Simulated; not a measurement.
The numbers below are computed, except where a source is named.
Correlation energies from several functionals, in hartree. Species: N [He] 2s2 2p3; Ga2+ [Ar] 3d10 4s1. Level of theory: non-relativistic Kohn-Sham, exchange-only B88, spin-polarised, spherical densities, point nucleus (a radial shooting solver on a logarithmic mesh with Libxc functionals). Every spin shell is full or empty, so the densities are truly spherical. Functionals are evaluated on that one density, not self-consistently.

functional         N     Ga2+
PW92        -0.42560  -2.6610
VWN5        -0.42801  -2.6739
PZ          -0.42003  -2.6562
PBE         -0.17758  -1.4018
LYP         -0.19205  -1.4180
AM05        -0.37924  -2.4543
OP (B88)    -0.19274  -1.3719
TPSS        -0.18254  -1.4036
revTPSS     -0.19086  -1.4239
SCAN        -0.18004  -1.4121

Timing: of two timed runs behind this, the shorter took 0.1 s of wall time and the longer 0.2 s, on one thread (processor not recorded).
